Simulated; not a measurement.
Two members of one family (Series [CuL2]+), computed with an electronic-structure code in the gas phase. The two geometries come from different levels. Names give formal oxidation states. A dash marks a value that wasn't run or was left out as unsound. The structures are stationary points that may keep the symmetry of their start. Remarks come from the PBE and PBE0 runs and from stability tests at other levels; not every state was tested. HOMO above LUMO (over both spins in singlets and doublets, within one spin in higher multiplets; at PBE or PBE0), or a gap under 0.15 eV within one spin, warns that the state may not be the lowest or that an electron is smeared out.

First: [Cu(N2)2]+ (singlet, charge 1, PBE-D4/def2-SVP geometry).

Cartesian coordinates in Å:
```
Cu -0.002 0.000 -0.003
N 0.165 1.848 0.250
N 0.263 2.948 0.399
N -0.165 -1.848 -0.249
N -0.261 -2.948 -0.397
```

| level | HOMO (eV) | LUMO (eV) | gap (eV) | vertical IE (eV) | vertical EA (eV) | vertical triplet (eV) |
| --- | --- | --- | --- | --- | --- | --- |
| r2SCAN-D4/def2-TZVP | -13.09 | -8.59 | 4.50 | 17.19 | 5.81 | 5.11 |
| PBE0-D4/def2-SVP | -14.45 | -7.48 | 6.97 | – | – | – |
| PBE0-D4/def2-TZVP | -14.59 | -7.52 | 7.07 | 17.04 | 5.47 | 5.26 |
| HSE06-D4/def2-TZVP | -14.18 | -7.91 | 6.27 | – | – | – |
| LC-ωPBE/def2-TZVP | -17.31 | -5.03 | 12.28 | – | – | – |

Metal–donor distances: 2 × N 1.87 Å. Remarks: gap within one spin near zero at PBE or PBE0 (neutral doublet).

Second: [Cu(CO)2]+ (singlet, charge 1, B3LYP-D4/def2-SVP geometry).

```xyz
5

Cu    0.001   -0.001   -0.001
C     1.393    1.199    0.599
O     2.199    1.895    0.947
C    -1.393   -1.199   -0.600
O    -2.200   -1.893   -0.946
```

Question: What does the change do? Estimate second minus first.

Answer: 
```
              level  Δ HOMO (eV)  Δ LUMO (eV)  Δ gap (eV)  Δ vertical IE (eV)  Δ vertical EA (eV)  Δ vertical triplet (eV)
r2SCAN-D4/def2-TZVP         0.05        -0.14       -0.20               -0.14                0.23                    -0.54
   PBE0-D4/def2-SVP        -0.02        -0.23       -0.21                   –                   –                        –
  PBE0-D4/def2-TZVP         0.05        -0.27       -0.32               -0.14                0.31                    -0.61
 HSE06-D4/def2-TZVP         0.05        -0.26       -0.32                   –                   –                        –
  LC-ωPBE/def2-TZVP         0.04        -0.34       -0.39                   –                   –                        –
```

Metal–donor distances: 2 × C 1.93 Å.

Timing: 24 timed runs behind this (inputs of 5 atoms) took 0.85 to 74 s of wall time each (median 5.2 s), on 2 to 4 threads of Arm Neoverse V1 or Arm Neoverse V2. For example: PBE0-D4/def2-SVP single point (2 runs), 0.85 to 1.4 s each on 2 to 4 threads; LC-wPBE/def2-TZVP single point (2 runs), 1.5 to 2.2 s each on 2 to 4 threads; B3LYP-D4/def2-SVP relaxation, 5.5 s on 4 threads; PBE-D4/def2-SVP relaxation, 6.5 s on 2 threads; PBE0-D4/def2-TZVP single point (8 runs), 1.7 to 74 s each on 2 to 4 threads; r2SCAN-D4/def2-TZVP single point (8 runs), 2.6 to 64 s each on 2 to 4 threads. Launch command of the longest: `dft run in.yaml --threads 2 --pin off --events-out ev --progress --plain --max-ram 4352MiB`. This isn't a like-for-like benchmark. The hosts were shared with other jobs. The program was a development build.
